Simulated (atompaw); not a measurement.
**How hard is this tellurium PAW (atompaw) potential?**

| Quantity | Value |
| --- | --- |
| Element | Te |
| Generator | atompaw 4.2.0.5 |
| Type | PAW |
| Functional | PBE |
| Relativity | scalar-relativistic |
| Frozen core | [Kr] 4d10 |
| Valence charge | 6 |
| Reference configuration | 5s2 5p4 |
| Partial waves | 5s (bound): rc 2.40 bohr; 5s channel at 4.1 Ry: rc 2.40 bohr; 5p (bound): rc 2.40 bohr; 5p channel at 1.85 Ry: rc 2.40 bohr |
| Local potential | troulliermartins scheme with l = 2 at 1 Ry, radius 2.35 bohr |
| Core correction | smooth core density matched at 2.00 bohr |
| Augmentation charge | besselshape compensation charge, radius 1.75 bohr; PAW radius 2.40 bohr; waves and projectors: custom polynom vanderbiltortho |

The pseudo-atom Hamiltonian at the reference potential is diagonalised in spherical Bessel functions j_l(qr) that vanish at 20 bohr, with q² up to the cutoff. All-electron valence levels (Ry): 5s -1.1105, 5p -0.4376.

**Question.** How do the lowest levels (Ry) of each channel move with the cutoff, and are there ghosts?

**Answer.**

| cutoff (Ry) | s #1 | s #2 | p #1 | p #2 | d #1 | f #1 | f #2 | Σ f·Δε (mRy) |
| --- | --- | --- | --- | --- | --- | --- | --- | --- |
| 8 | -1.1097 | -0.0370 | -0.4372 | 0.0251 | 0.0561 | 0.1126 | 0.2357 | 3.1 |
| 10 | -1.1102 | -0.0370 | -0.4372 | 0.0251 | 0.0561 | 0.1126 | 0.2357 | 1.8 |
| 12 | -1.1104 | -0.0370 | -0.4374 | 0.0250 | 0.0561 | 0.1126 | 0.2357 | 0.8 |
| 15 | -1.1104 | -0.0370 | -0.4375 | 0.0250 | 0.0561 | 0.1126 | 0.2357 | 0.3 |
| 18 | -1.1104 | -0.0370 | -0.4375 | 0.0250 | 0.0561 | 0.1126 | 0.2357 | 0.1 |
| 400 | -1.1105 | -0.0370 | -0.4376 | 0.0250 | 0.0561 | 0.1126 | 0.2357 | 0.0 |

Result: no extra level below or beside the all-electron valence levels (s, p, d, f tested); 10 mRy is reached at 6 Ry and 1 mRy at 12 Ry.

Time and hardware: the atompaw run behind this took 5.4 s of wall time on one thread (processor not recorded).
